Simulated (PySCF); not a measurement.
Screening by computed properties: pick the candidate that meets the target.

Species are written as SMILES; each is one conformer at its optimised geometry, gas phase, non-relativistic unless stated. Electronic properties by PySCF.

The conformers computed, where there is a choice (atom-mapped SMILES and torsion angles):
- `[CH:1]#[C:2][c:3]1[cH:4][c:5]([CH:6]=[CH2:7])[cH:8][s:9]1`: C4–C5–C6–C7 0°
- `[CH3:1][C@@:2]1([C:3](=[O:4])[Cl:5])[CH2:6][C@@:7]1([CH3:8])[F:9]`: C1–C2–C3–O4 168°
- `[CH3:1][O:2][C@@:3]1([C:4](=[O:5])[Cl:6])[CH2:7][C@@H:8]1[F:9]`: C1–O2–C3–C4 -76°, O2–C3–C4–O5 163°
- `[CH3:1][NH:2][NH:3][c:4]1[cH:5][cH:6][cH:7][c:8]([F:9])[cH:10]1`: C1–N2–N3–C4 -92°, N2–N3–C4–C5 -23°
- `[CH3:1][O:2][C:3](=[O:4])[CH2:5][C:6]#[C:7][C@H:8]([CH3:9])[F:10]`: C1–O2–C3–O4 -1°, O2–C3–C5–C6 -86°
- `[CH3:1][C@@H:2]([C:3]([F:4])=[C:5]([F:6])[F:7])/[C:8]([F:9])=[CH:10]\[F:11]`: C1–C2–C3–F4 -91°, C1–C2–C8–F9 178°

The conformers of `OC[PH+]1CCOCC1` aren't listed.

(1) Wanted: dipole moment below 3 D (PBE0/pcSseg-1) and smallest rotational constant below 0.8 GHz (GFN2-xTB), at GFN2-xTB geometries. Which candidate meets both?
A. `CNNc1cccc(F)c1`
B. `C[C@@]1(C(=O)Cl)C[C@@]1(C)F`
C. `CO[C@@]1(C(=O)Cl)C[C@@H]1F`
D. `C#Cc1cc(C=C)cs1`

(2) Wanted: HOMO energy between -8.2 eV and -7.5 eV (PBE0/pcSseg-1) and HOMO–LUMO gap above 7 eV (PBE0/pcSseg-1), at GFN2-xTB geometries. Which candidate meets both?
A. `CO[C@@]1(C(=O)Cl)C[C@@H]1F`
B. `C[C@@H](C(F)=C(F)F)/C(F)=C\F`
C. `c1c(scc1C=C)C#C`
D. `C[C@@]1(C(=O)Cl)C[C@@]1(C)F`
E. `c1ccc(NNC)cc1F`
F. `COC(=O)CC#C[C@H](C)F`
G. `OC[PH+]1CCOCC1`

## Answers

(1) D. Computed values:
```
                    species  dipole moment  smallest rotational constant
            C#Cc1cc(C=C)cs1         0.67 D                     0.708 GHz
C[C@@]1(C(=O)Cl)C[C@@]1(C)F         1.94 D                     0.849 GHz
             CNNc1cccc(F)c1         3.76 D                     0.649 GHz
 CO[C@@]1(C(=O)Cl)C[C@@H]1F         4.09 D                     0.908 GHz
```

(2) F. Computed values:
```csv
species,HOMO energy,HOMO–LUMO gap
OC[PH+]1CCOCC1,-12.43 eV,8.74 eV
C[C@@]1(C(=O)Cl)C[C@@]1(C)F,-8.32 eV,7.11 eV
CO[C@@]1(C(=O)Cl)C[C@@H]1F,-8.11 eV,6.82 eV
COC(=O)CC#C[C@H](C)F,-7.65 eV,7.59 eV
C[C@@H](C(F)=C(F)F)/C(F)=C\F,-7.39 eV,7.47 eV
c1c(scc1C=C)C#C,-6.47 eV,5.19 eV
c1ccc(NNC)cc1F,-5.98 eV,5.97 eV
```

Run times: 7 timed runs behind this (PBE0/pcSseg-1 NMR shielding; inputs of 15 to 20 atoms) needed 32 s to 1.8 min of wall time each (median 47 s), on one thread of Arm Neoverse V1 (where recorded). Some hosts were shared, so the times are rough.
